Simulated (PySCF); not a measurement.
PySCF was given this input:
```python
from pyscf import gto, scf, dft, solvent

mol = gto.M(
    atom='''
P    -1.22689054   -0.33573827    0.28086895
P     1.15870015    0.25036940   -0.28718920
H    -1.40351579    0.96023379    0.76749294
H    -1.63386307    0.04495382   -0.99511706
H     1.55387270   -0.31117947    0.91951583
H     2.50636199    0.58652497   -0.59708781
''',
    basis='6-31g*',
    spin=2,
    verbose=3,
)

mf = dft.UKS(mol)
mf.xc = 'm062x'
mf = mf.PCM()
mf.with_solvent.method = 'IEF-PCM'
mf.with_solvent.eps = 19.264
mf.with_solvent.vdw_scale = 1.0
mf.kernel()
mf.analyze()
```

Task: What is the computed nuclear repulsion energy (M062X/6-31G*, IEF-PCM(2-propanol) run with PySCF)?

Result: 81.3119 Eh

Task: What total energy does M062X/6-31G*, IEF-PCM(2-propanol) give?

Result: -684.8933 Eh

Task: Estimate the HOMO energy that M062X/6-31G*, IEF-PCM(2-propanol) returns for this input.

Result: -5.83 eV

These values belong to triplet diphosphane (P2H4), an excited state: the molecule's ground state is a closed-shell singlet. The HOMO is the highest occupied spin-up level. The SCF solution isn't shown to be the lowest triplet.

Task: Roughly what does it cost on one core?

Result: roughly 16 core-seconds.
